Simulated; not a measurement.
Program: an electronic-structure code.

Input file:

```yaml
accuracy: low
crystal:
  lattice:
    - [7.380323, 0.0, 0.0]
    - [0.0, 7.380323, 0.0]
    - [0.0, 0.0, 7.380323]
  atoms:
    - { symbol: C, position: [0.59389337, 0.44597367, 0.29343198] }
    - { symbol: O, position: [0.73323044, 0.3414774, 0.19318269] }
    - { symbol: H, position: [0.6752039, 0.55785393, 0.36059329] }
    - { symbol: H, position: [0.6658351, 0.27847096, 0.09889613] }
    - { symbol: H, position: [0.48686023, 0.50829911, 0.20903338] }
    - { symbol: H, position: [0.53040513, 0.36576439, 0.39920664] }
    - { symbol: C, position: [0.69457552, 0.47572149, 0.764561] }
    - { symbol: O, position: [0.78254021, 0.3041696, 0.80738007] }
    - { symbol: H, position: [0.558254, 0.46382339, 0.71965361] }
    - { symbol: H, position: [0.76302213, 0.22803742, 0.69325531] }
    - { symbol: H, position: [0.73448828, 0.56244008, 0.87263349] }
    - { symbol: H, position: [0.7549952, 0.53129479, 0.63678763] }
    - { symbol: C, position: [0.23765502, 0.62944629, 0.54847735] }
    - { symbol: O, position: [0.15582118, 0.45952275, 0.54727719] }
    - { symbol: H, position: [0.26043761, 0.68523156, 0.41651969] }
    - { symbol: H, position: [0.02673634, 0.47521725, 0.51504043] }
    - { symbol: H, position: [0.16962477, 0.73572836, 0.64212761] }
    - { symbol: H, position: [0.37516525, 0.60664564, 0.62331621] }
    - { symbol: C, position: [0.32900675, 0.07888224, 0.63729076] }
    - { symbol: O, position: [0.21587661, 0.0143646, 0.77316261] }
    - { symbol: H, position: [0.31516071, 0.22575705, 0.60885499] }
    - { symbol: H, position: [0.2675104, 0.03239371, 0.90055774] }
    - { symbol: H, position: [0.47916157, 0.04421018, 0.63900354] }
    - { symbol: H, position: [0.28754081, -0.00115159, 0.51841006] }
    - { symbol: C, position: [0.21432444, 0.28677178, 0.08444811] }
    - { symbol: O, position: [0.33365027, 0.12913845, 0.11349751] }
    - { symbol: H, position: [0.16262072, 0.28458513, -0.05513849] }
    - { symbol: H, position: [0.28013799, 0.06653625, 0.21206991] }
    - { symbol: H, position: [0.09471275, 0.29225318, 0.16387853] }
    - { symbol: H, position: [0.2816669, 0.42485138, 0.10557742] }
    - { symbol: C, position: [0.82246053, 0.92618318, 0.46079612] }
    - { symbol: O, position: [0.82658807, 1.11676611, 0.47762665] }
    - { symbol: H, position: [0.8223852, 0.87146201, 0.60873072] }
    - { symbol: H, position: [0.8023549, 1.16578076, 0.34789019] }
    - { symbol: H, position: [0.6967476, 0.88355789, 0.40410633] }
    - { symbol: H, position: [0.93672677, 0.86733958, 0.40240987] }
basis:
  ecutwfc: 420.0
kpoints:
  mp_grid: { grid: [1, 1, 1] }
hamiltonian:
  xc: pbe
  dispersion: d3bj
scf:
  occupations: { method: fermi_dirac, width: 0.02 }
  lower_state_search: "off"
  max_iter: 69
md:
  timestep: 10.0
  n_steps: 25
  ensemble: nve
  temperature: 500.0
  initial_velocities: maxwell_boltzmann
  seed: 168467
```

Run as:

```bash
$ dft run input.yaml --threads 1 --pin off --max-ram 3072MiB --backend cpu --events-out ev --progress --plain --runs-dir out
```

Question: What happens when this is run, and what is wrong with the input?

Answer: The time step is many times too long. The program accepted the input, but its numbers aren't properties of this system. The run was cut off at its time limit.

```
md step     0: t =     0.00 fs  T =   500.0 K  F+E_penalty+E_count = -5292.17140528 eV  E_kin = 2.262050 eV  conserved = -5289.90935530 eV  (9 SCF iters)
md step     2: t =    20.00 fs  T = 201565272.6 K  F+E_penalty+E_count = -5179.16200273 eV  E_kin = 911901.442455 eV  conserved = 906722.28045269 eV  (31 SCF iters)
md step     3: t =    30.00 fs  T = 202668952.8 K  F+E_penalty+E_count = -5113.27775848 eV  E_kin = 916894.601858 eV  conserved = 911781.32409992 eV  (35 SCF iters)
[... lines left out ...]
```

Timing: a run of the PBE-D3(BJ) dynamics calculation behind this (36 atoms in its input) was stopped at its time limit after 4.2 min of wall time on one thread of Intel Xeon 6975P-C (Granite Rapids). The host was shared, and the program was a development build.
